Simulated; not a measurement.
Reactions of C3H8BNO, SMILES `BNCOC=C`.

Gas-phase electronic energies from the program, PBE0-D4/def2-TZVP geometries. CBS: MP2 limit from def2 TZ/QZ plus the TZ coupled-cluster correction, frozen cores. This one scheme is used for every species, atoms too. Double bonds are as drawn, so ΔE can hold a change between cis and trans. No spin–orbit coupling; open shells (•) take unrestricted orbitals. Spin–orbit coupling would lower the free atoms: a little for B, C, O. Each species was taken in one conformer, which may not be the lowest.

Q: Order these by ΔE at CCSD(T)/CBS, lowest first. (Estimate.)
A. `BNCOC=C` → `B/C=C(\O)CN`
B. `BNCOC=C` → `COCBC=N`
C. `BNCOC=C` → `C=C(N)B(C)O`
D. `BNCOC=C` + `CCl` → `C=COCCCl` + `BN`
E. `BNCOC=C` → B• + 3 C• + 8 H• + N• + O•
F. `BNCOC=C` → `BCO/C=N/C`
G. `BNCOC=C` → `B/N=C\OCC`
H. `BNCOC=C` → `[CH2]OC=C`• + `B[NH]`•

A: C (-166.4 kJ/mol), D (-21.8 kJ/mol), G (+1.9 kJ/mol), A (+85.4 kJ/mol), F (+129.6 kJ/mol), B (+144.3 kJ/mol), H (+438.6 kJ/mol), E (+5553.2 kJ/mol).

Largest T1 diagnostic: 0.030, for `B[NH]`•, so its coupled-cluster energy is less sure.

Wall times of runs on species here: PBE0-D4/def2-TZVP vibrational analysis (5 runs), 9 s to 3.9 min each. They ran on 2 to 4 threads of Arm Neoverse V2 (where recorded). Some shared hosts; development build.
